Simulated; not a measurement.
Reactions of F₂H₂Se₂Si (`F[Si](F)([SeH])[SeH]`).

Isolated molecules relaxed with PBE0-D4/def2-TZVP; ΔE leaves out vibrations. CCSD(T)/CBS adds triple-zeta CCSD(T) − MP2 to the extrapolated MP2 energy (def2 sets, frozen cores). This one scheme is used for every species, atoms too. Functionals use def2-TZVPP. B3LYP here is the variant with VWN-RPA as its local correlation; programs differ in this. Open shells (•) are unrestricted, without spin–orbit coupling. Spin–orbit coupling would lower the free atoms: a little for F, Si; clearly for Se. def2 core potentials past Kr. Bonds to In, Se, Sn are less sure, by a few kJ/mol each and by 10 to 20 or more in all where they break to atoms, as the def2 sets lack core-valence functions. Scalar relativity is left out up to krypton. One conformer a species, not always the lowest.

```json
{"reaction": "`F[Si](F)([SeH])[SeH]` + `BN[SiH3]` → `[SiH3]NB[SeH]` + `F[SiH](F)[SeH]`", "CCSD/CBS(def2) (kJ/mol)": "-2", "ωB97X-V (kJ/mol)": "0", "B3LYP-D4 (kJ/mol)": "2", "CCSD(T)/CBS(def2) (kJ/mol)": "-1"}
{"reaction": "`F[Si](F)([SeH])[SeH]` → `F[Si]F` + `[SeH][SeH]`", "CCSD/CBS(def2) (kJ/mol)": "270", "ωB97X-V (kJ/mol)": "270", "B3LYP-D4 (kJ/mol)": "250", "CCSD(T)/CBS(def2) (kJ/mol)": "272"}
{"reaction": "`F[Si](F)([SeH])[SeH]` + `BF` → `B[SeH]` + `F[Si](F)(F)[SeH]`", "CCSD/CBS(def2) (kJ/mol)": "-39", "ωB97X-V (kJ/mol)": "-31", "B3LYP-D4 (kJ/mol)": "-29", "CCSD(T)/CBS(def2) (kJ/mol)": "-38"}
{"reaction": "`F[Si](F)([SeH])[SeH]` → 2 F• + 2 H• + 2 Se• + Si•", "CCSD/CBS(def2) (kJ/mol)": "2382", "ωB97X-V (kJ/mol)": "2412", "B3LYP-D4 (kJ/mol)": "2374", "CCSD(T)/CBS(def2) (kJ/mol)": "2430"}
{"reaction": "`F[Si](F)([SeH])[SeH]` + `ClBCl` → `F[SiH](F)[SeH]` + `ClB(Cl)[SeH]`", "CCSD/CBS(def2) (kJ/mol)": "4", "ωB97X-V (kJ/mol)": "5", "B3LYP-D4 (kJ/mol)": "5", "CCSD(T)/CBS(def2) (kJ/mol)": "3"}
{"reaction": "`F[Si](F)([SeH])[SeH]` + `O[SiH]1CN1` → `O[Si]1([SeH])CN1` + `F[SiH](F)[SeH]`", "CCSD/CBS(def2) (kJ/mol)": "5", "ωB97X-V (kJ/mol)": "5", "B3LYP-D4 (kJ/mol)": "6", "CCSD(T)/CBS(def2) (kJ/mol)": "5"}
{"reaction": "`F[Si](F)([SeH])[SeH]` + `[Cl][InH][Cl]` → `[Cl][In]([Cl])[SeH]` + `F[SiH](F)[SeH]`", "CCSD/CBS(def2) (kJ/mol)": "-45", "ωB97X-V (kJ/mol)": "-37", "B3LYP-D4 (kJ/mol)": "-40", "CCSD(T)/CBS(def2) (kJ/mol)": "-44"}
{"reaction": "`F[Si](F)([SeH])[SeH]` + `NC(F)[SiH3]` → `NC([SiH3])[SeH]` + `F[Si](F)(F)[SeH]`", "CCSD/CBS(def2) (kJ/mol)": "-100", "ωB97X-V (kJ/mol)": "-83", "B3LYP-D4 (kJ/mol)": "-85", "CCSD(T)/CBS(def2) (kJ/mol)": "-100"}
{"reaction": "`F[Si](F)([SeH])[SeH]` → `[SeH]`• + `F[Si](F)[SeH]`•", "CCSD/CBS(def2) (kJ/mol)": "358", "ωB97X-V (kJ/mol)": "357", "B3LYP-D4 (kJ/mol)": "337", "CCSD(T)/CBS(def2) (kJ/mol)": "368"}
{"reaction": "`F[Si](F)([SeH])[SeH]` + `[CH3][SnH3]` → `[CH3][SnH2][SeH]` + `F[SiH](F)[SeH]`", "CCSD/CBS(def2) (kJ/mol)": "-25", "ωB97X-V (kJ/mol)": "-16", "B3LYP-D4 (kJ/mol)": "-18", "CCSD(T)/CBS(def2) (kJ/mol)": "-23"}
```

Largest T1 diagnostic: 0.015, for `F[Si]F`.

Wall-clock times of runs on species here (2 to 11 atoms): PBE0-D4/def2-TZVPP single point (21 runs), 0.3 to 11 s each on 2 to 4 threads; B3LYP-D4/def2-TZVPP single point (21 runs), 0.45 to 9.6 s each on 2 to 4 threads; wB97X-V/def2-TZVPP single point (21 runs), 0.95 to 22 s each on 2 to 4 threads; PBE0-D4/def2-TZVP relaxation (21 runs), 1.9 s to 2.5 min each on 2 to 4 threads; PBE0-D4/def2-TZVP vibrational analysis (17 runs), 2.1 s to 2.5 min each on 2 to 4 threads; CCSD(T)/def2-TZVPP single point (21 runs), 0.8 s to 4.5 min each on 2 to 4 threads, plus one NVIDIA H100 GPU for one of the runs. They ran on various AMD EPYC, Arm Neoverse and Intel Xeon processors (where recorded). Some hosts and some GPUs were shared, so the times are rough. The program was a development build.
